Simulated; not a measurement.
Born–Oppenheimer molecular dynamics of CH₃NOSi (7 atoms, charge 0, multiplicity 1). It starts at the highest image of a converged band. Of that band: The profile has 2 maxima (images 2, 4) with wells between them (image 3): this band takes more than one step, which may be the mechanism or a detour left from its start path. A vibrational analysis at the climbing image gives one clearly imaginary mode, 516i cm⁻¹: a first-order saddle point.

The calculation used an electronic-structure code, UKS PBE-D4/def2-SVP.

```json
{
  "ensemble": "NVE (velocity Verlet)",
  "time step": "0.5 fs",
  "steps asked": "200",
  "starting velocities drawn for": "100 K",
  "seed": "12736"
}
```

First frame:

```xyz
7
Properties=species:S:1:pos:R:3
N -1.014 -1.392 -0.455
C -0.135 -0.645 0.047
O 0.872 -0.791 0.854
Si 0.976 1.006 0.515
H -1.671 -0.899 -1.074
H -0.289 1.596 1.065
H 1.261 1.125 -0.953
```

Problem. How far do the bonds stretch over the last three quarters of this one trajectory? (Pairs bonded in most of those frames.)

Solution. 
```json
{"bond": "N1–C2", "mean (Å)": "1.221", "spread (Å)": "0.016", "shortest": "1.19", "longest": "1.26"}
{"bond": "N1–H5", "mean (Å)": "1.020", "spread (Å)": "0.005", "shortest": "1.01", "longest": "1.03"}
{"bond": "C2–O3", "mean (Å)": "1.220", "spread (Å)": "0.028", "shortest": "1.18", "longest": "1.29"}
{"bond": "O3–Si4", "mean (Å)": "2.155", "spread (Å)": "0.197", "shortest": "1.87", "longest": "2.51"}
{"bond": "Si4–H6", "mean (Å)": "1.549", "spread (Å)": "0.015", "shortest": "1.50", "longest": "1.57"}
{"bond": "Si4–H7", "mean (Å)": "1.553", "spread (Å)": "0.013", "shortest": "1.52", "longest": "1.57"}
```

Mean temperature of the second half: 304 K. The conserved energy stayed within 0.016 meV per atom of its start (net change 0.012 meV per atom), so the integration is sound. The system heated up, since it started high on the potential surface and ran downhill. A run of 0.1 ps of so small a system gives no equilibrium averages. The orbitals stay closed-shell, which can raise the energy where a bond breaks towards radicals; this wasn't checked here.

Run time: 6.2 min on 2 threads of Intel(R) Xeon(R) Platinum 8259CL CPU @ 2.50GHz (Skylake/Cascade Lake), on a shared host, peak memory 0.19 GiB.
